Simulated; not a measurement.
Results of a calculation; reference values are marked as such.
Species: Se V. Configuration: [Ne] 3s2 3p5 3d10 4s2 4f1 (not the ground configuration). Code: a radial shooting solver on a logarithmic mesh with Libxc functionals. Model: scalar-relativistic Kohn-Sham, BP86, spin-unpolarised, spherical densities, finite nucleus; Fermi nuclear charge, rms radius 4.14 fm.

Normalised radial functions P(r) = r R(r), r in bohr:

r,2p
0.006029,0.0408
0.007978,0.0678
0.01056,0.1118
0.01408,0.1846
0.01863,0.2959
0.02465,0.4636
0.03261,0.7052
0.04315,1.0311
0.05755,1.4439
0.07614,1.8708
0.1007,2.2218
0.1333,2.3583
0.1778,2.1568
0.2352,1.6394
0.3113,0.9848
0.4118,0.4391
0.5449,0.1338
0.7268,0.0238
0.9616,0.0024
1.272,0.0001
1.684,0.0000
2.228,0.0000
2.971,0.0000
3.931,0.0000
5.201,0.0000
6.882,0.0000
9.106,0.0000

2p: eigenvalue -1492.1 eV, 0 radial nodes, <r> = 0.171 bohr, 90 % of the charge inside 0.279 bohr.

The calculation behind this needed 0.14 s of wall time on one thread of Arm Neoverse N1. The host was shared, so the time is rough.
